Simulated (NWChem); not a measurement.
```csv
,SMILES,formula,geometry optimised at
A,N[SiH](N)CF,CH7FN2Si,PBE0/def2-SVP
B,C([SiH2]O)(F)=C,C2H5FOSi,B3LYP/6-31G* (spherical d)
C,CCF,C2H5F,B3LYP/6-31G* (spherical d)
D,C=CS(=O)(=O)O,C2H4O3S,PBE-D3(BJ)/def2-SVP
```

Rank by dipole moment, lowest first, as NWChem gives it at Hartree-Fock/6-311++G**. Flexible species stand in one conformer each, which need not be the lowest.

B (0.85 D), A (1.49 D), C (2.29 D), D (4.37 D)
